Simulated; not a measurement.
Q: Species: U65+. Configuration: [Ar] 3d9. All-electron calculation, Dirac Kohn-Sham, PBE, spin-unpolarised, spherical densities, finite nucleus; open shells fill j = l - 1/2 first; Fermi nuclear charge, rms radius 5.8571 fm. Program: a radial shooting solver on a logarithmic mesh with Libxc functionals. Some entries of the table are withheld. Estimate them.

| orbital | occ. | eigenvalue (Ry) | r(max) (bohr) |
|---|---|---|---|
| 1s1/2 | 2 | -8819.877 | 0.008130 |
| 2s1/2 | 2 | -1899.534 | (1) |
| 2p1/2 | 2 | (2) | 0.03457 |
| 2p3/2 | 4 | (3) | 0.04346 |
| 3s1/2 | 2 | (4) | 0.1352 |
| 3p1/2 | 2 | -668.8947 | 0.1249 |
| 3p3/2 | 4 | -599.6884 | 0.1417 |
| 3d3/2 | 4 | -564.2735 | (5) |
| 3d5/2 | 5 | -549.8545 | (6) |
| 4s1/2 | 0 | -349.8673 | 0.2808 |
| 4p1/2 | 0 | (7) | 0.2741 |
| 4p3/2 | 0 | (8) | 0.2991 |

A: 
(1) 2s1/2 r(max) (bohr): 0.04850
(2) 2p1/2 eigenvalue (Ry): -1846.570
(3) 2p3/2 eigenvalue (Ry): -1563.296
(4) 3s1/2 eigenvalue (Ry): -692.1345
(5) 3d3/2 r(max) (bohr): 0.1084
(6) 3d5/2 r(max) (bohr): 0.1129
(7) 4p1/2 eigenvalue (Ry): -339.6840
(8) 4p3/2 eigenvalue (Ry): -314.5990

The run behind this took 0.08 s of wall time on one thread (processor not recorded).
